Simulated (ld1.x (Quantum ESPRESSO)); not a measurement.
**PBEsol TM dataset for Fr (Z = 87), scalar-relativistic all-electron reference.**

Input for ld1.x (Quantum ESPRESSO) 7.5:

```
&input
   title='Fr', zed=87., rel=1, dft='PBESOL', iswitch=3,
   config='[Rn] 6d-2 7s1 7p0',
   nld=3, rlderiv=4.20, eminld=-2.0, emaxld=5.0, deld=0.02
 /
 &inputp
   pseudotype=2, tm=.true., lloc=0,
   nlcc=.true.,
   file_pseudopw='Fr.UPF', file_wfcaegen='ae.wfc', file_wfcncgen='nc.wfc', file_beta='beta', file_chi='chi'
 /
3
7P  2  1   0.00   0.00  3.50  3.50  0.0
6D  3  2  -2.00   0.25  3.20  3.20  0.0
7S  1  0   1.00   0.00  3.85  3.85  0.0
 &test
   configts(1)='7s1 7p0'
 /
```

Command:

```bash
ld1.x < Fr.in > Fr.out
```

Resulting log (shortened: banner, matrices, multipoles, cross overlaps and the repeated all-electron block are left out):

```
Program LD1 v.7.5
     --------------------------- All-electron run ----------------------------

     Fr
     scalar relativistic calculation

     atomic number is 87.00
     dft =PBESOL   lsd =0 sic =0 latt =0  beta=0.20 tr2=1.0E-14
     Exchange-correlation= PBESOL
                           (   1   4  10   8   0   0   0)
     mesh =1287 r(mesh) = 100.39294 a.u. xmin = -7.00 dx = 0.01250
     1 Ry =  13.60569312 eV, c = 137.03599908

     n l     nl                  e(Ry)          e(Ha)          e(eV)
     1 0     1S 1( 2.00)     -7451.7840     -3725.8920   -101386.6864
     2 0     2S 1( 2.00)     -1363.2261      -681.6130    -18547.6355
     2 1     2P 1( 6.00)     -1151.9427      -575.9714    -15672.9794
     3 0     3S 1( 2.00)      -336.2541      -168.1271     -4574.9704
     3 1     3P 1( 6.00)      -276.7403      -138.3701     -3765.2434
     4 0     4S 1( 2.00)       -81.3250       -40.6625     -1106.4828
     4 1     4P 1( 6.00)       -61.8541       -30.9270      -841.5672
     3 2     3D 1(10.00)      -220.7586      -110.3793     -3003.5732
     5 0     5S 1( 2.00)       -16.3012        -8.1506      -221.7893
     5 1     5P 1( 6.00)       -10.5473        -5.2736      -143.5033
     4 2     4D 1(10.00)       -40.8050       -20.4025      -555.1806
     6 0     6S 1( 2.00)        -2.0971        -1.0486       -28.5326
     5 2     5D 1(10.00)        -4.2346        -2.1173       -57.6147
     4 3     4F 1(14.00)       -17.9501        -8.9751      -244.2237
     6 1     6P 1( 6.00)        -0.8999        -0.4500       -12.2441
     7 0     7S 1( 1.00)        -0.1595        -0.0797        -2.1695
     7 1     7P 1( 0.00)        -0.0427        -0.0213        -0.5806

     final scf error:  6.4E-15 reached in  26 iterations

     Etot =  -48504.842411 Ry,  -24252.421205 Ha, -659942.000817 eV

     Ekin =   55887.821565 Ry,   27943.910782 Ha,  760392.549519 eV
     Encl = -121898.594603 Ry,  -60949.297302 Ha,-1658514.870294 eV
     Eh   =   18349.376926 Ry,    9174.688463 Ha,  249655.991458 eV
     Exc  =    -843.446298 Ry,    -421.723149 Ha,  -11475.671500 eV

     normalization and overlap integrals

     s(1S/1S) =  1.000000  <r> =   0.0148  <r2> =    0.0003  r(max) =   0.0090
     s(2S/2S) =  1.000000  <r> =   0.0622  <r2> =    0.0046  r(max) =   0.0528
     s(2P/2P) =  1.000000  <r> =   0.0572  <r2> =    0.0040  r(max) =   0.0443
     s(3S/3S) =  1.000000  <r> =   0.1605  <r2> =    0.0295  r(max) =   0.1491
     s(3P/3P) =  1.000000  <r> =   0.1635  <r2> =    0.0310  r(max) =   0.1491
     s(4S/4S) =  1.000000  <r> =   0.3502  <r2> =    0.1383  r(max) =   0.3317
     s(4P/4P) =  1.000000  <r> =   0.3752  <r2> =    0.1598  r(max) =   0.3531
     s(3D/3D) =  1.000000  <r> =   0.1484  <r2> =    0.0258  r(max) =   0.1220
     s(5S/5S) =  1.000000  <r> =   0.7495  <r2> =    0.6281  r(max) =   0.7023
     s(5P/5P) =  1.000000  <r> =   0.8475  <r2> =    0.8071  r(max) =   0.7859
     s(4D/4D) =  1.000000  <r> =   0.3915  <r2> =    0.1765  r(max) =   0.3576
     s(6S/6S) =  1.000000  <r> =   1.7607  <r2> =    3.4774  r(max) =   1.5826
     s(5D/5D) =  1.000000  <r> =   1.0345  <r2> =    1.2223  r(max) =   0.9018
     s(4F/4F) =  1.000000  <r> =   0.3972  <r2> =    0.1864  r(max) =   0.3156
     s(6P/6P) =  1.000000  <r> =   2.2575  <r2> =    5.7904  r(max) =   1.9330
     s(7S/7S) =  1.000000  <r> =   5.4863  <r2> =   34.3254  r(max) =   4.5795
     s(7P/7P) =  1.000000  <r> =   8.4940  <r2> =   83.0219  r(max) =   6.9178

     ------------------------ End of All-electron run ------------------------

     --------------------- Generating NC pseudopotential ---------------------

      Generating local pot.: lloc=0, matching radius rcloc =   3.8500

      Computing core charge for nlcc:

       r > 3.89 : true rho core
       r < 3.89 : rho core = a sin(br)/r    a=   0.28  b=   0.71

      Integrated core pseudo-charge :   1.90

      Wfc   7P  rcut= 3.522  Using Troullier-Martins method

      Wfc   6D  rcut= 3.187  Using Troullier-Martins method

     ------------------- End of pseudopotential generation -------------------

     Computing logarithmic derivative in   4.22222
     Computing logarithmic derivative in   4.22222
     Computing the partial wave expansion
       no projector for channel:   0
     R is outside the sphere for l=    1 j= 0.00
     R is outside the sphere for l=    2 j= 0.00

     ---------------------- Testing the pseudopotential ----------------------

     Fr
     scalar relativistic calculation

     atomic number is 87.00   valence charge is  1.00
     dft =PBESOL   lsd =0 sic =0 latt =0  beta=0.20 tr2=1.0E-14
     mesh =1287 r(mesh) = 100.39294 xmin = -7.00 dx = 0.01250

     n l     nl             e AE (Ry)        e PS (Ry)    De AE-PS (Ry)
     1 0     7S   1( 1.00)       -0.15946       -0.15946        0.00000
     2 1     7P   1( 0.00)       -0.04267       -0.04267       -0.00000

     eps = 3.1E-15  iter =  9

     Etot =  -48504.842411 Ry,  -24252.421205 Ha, -659942.000817 eV
     Etotps =    -0.952413 Ry,      -0.476206 Ha,     -12.958236 eV

     Ekin =       0.090565 Ry,       0.045283 Ha,       1.232205 eV
     Encl =      -0.326851 Ry,      -0.163425 Ha,      -4.447030 eV
     Ehrt =       0.164255 Ry,       0.082128 Ha,       2.234805 eV
     Ecxc =      -0.880383 Ry,      -0.440191 Ha,     -11.978216 eV
     (Ecc =      -0.657956 Ry,      -0.328978 Ha,      -8.951943 eV)

     ---------------------- End of pseudopotential test ----------------------
```

Note: ghost state, extra bound levels that the all-electron valence spectrum of the same l lacks: p at -13.2 eV. A true bound ghost makes a file unfit for plane-wave use.

Generation and configuration tests took about 0.97 s on one core of a shared server CPU.

Transferability test of the new file with ld1.x, input:

```
&input
   title='Fr', zed=87., rel=1, dft='PBESOL', iswitch=2,
   config='[Rn] 6d-2 7s1 7p0'
 /
 &test
   file_pseudo='Fr.UPF', nconf=3,
   configts(1)='7s1 7p0',
   configts(2)='7s0.5 7p0',
   configts(3)='7s0 7p1'
 /
```

```bash
ld1.x < Fr.test.in > Fr.test.out
```

Pseudopotential blocks of its output, shortened (energy terms left out):

```
     ---------------------- Testing the pseudopotential ----------------------

     n l     nl             e AE (Ry)        e PS (Ry)    De AE-PS (Ry)
     1 0     7S   1( 1.00)       -0.15946       -0.15946        0.00000
     2 1     7P   1( 0.00)       -0.04267       -0.04267       -0.00000

     eps = 6.4E-15  iter = 10

     Etot =  -48504.842411 Ry,  -24252.421205 Ha, -659942.000822 eV
     Etotps =    -0.952413 Ry,      -0.476206 Ha,     -12.958237 eV

     ---------------------- End of pseudopotential test ----------------------

          ---------------------- Testing the pseudopotential ----------------------

     n l     nl             e AE (Ry)        e PS (Ry)    De AE-PS (Ry)
     1 0     7S   1( 0.50)       -0.28960       -0.29171        0.00211
     2 1     7P   1( 0.00)       -0.14168       -0.14232        0.00064

     eps = 5.0E-15  iter =  6

     Etot =  -48504.730647 Ry,  -24252.365323 Ha, -659940.480193 eV
     Etotps =    -0.840240 Ry,      -0.420120 Ha,     -11.432045 eV
     dEtot_ae =       0.111764 Ry
     dEtot_ps =       0.112173 Ry,   Delta E=      -0.000409 Ry

     ---------------------- End of pseudopotential test ----------------------

          ---------------------- Testing the pseudopotential ----------------------

     n l     nl             e AE (Ry)        e PS (Ry)    De AE-PS (Ry)
     1 0     7S   1( 0.00)       -0.21189       -0.21441        0.00252
     2 1     7P   1( 1.00)       -0.09239       -0.09272        0.00032

     eps = 7.8E-15  iter = 10

     Etot =  -48504.725356 Ry,  -24252.362678 Ha, -659940.408214 eV
     Etotps =    -0.834105 Ry,      -0.417052 Ha,     -11.348571 eV
     dEtot_ae =       0.117055 Ry
     dEtot_ps =       0.118308 Ry,   Delta E=      -0.001254 Ry

     ---------------------- End of pseudopotential test ----------------------
```
